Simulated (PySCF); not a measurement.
# Electron correlation in At³⁺ (astatine, charge +3)

[Xe] 4f14 5d10 6s2 6p2, high-spin 3P determinant. All numbers are calculated (PySCF 2.14, the spin-free X2C one-electron Hamiltonian (Gaussian nucleus), in x2c-TZVPPall (11s7p6d3f, 83 functions)). Frozen: [Xe] 4f14 5d10; 4 electrons correlated.

```tsv
level	correlation energy (mhartree)
CCSD	-48.63
(T)	-0.70
CCSD(T)	-49.33
```

Diagnostics: T1 = 0.0040, D1 = 0.0102, largest double amplitude 0.068.

**Question.** Is a single reference adequate?

**Answer.** Yes, within this model without spin-orbit coupling: T1 lies below 0.03 and no double amplitude reaches 0.07.

Spin-orbit coupling is strong in this species, so the high-spin LS determinant is a model state.
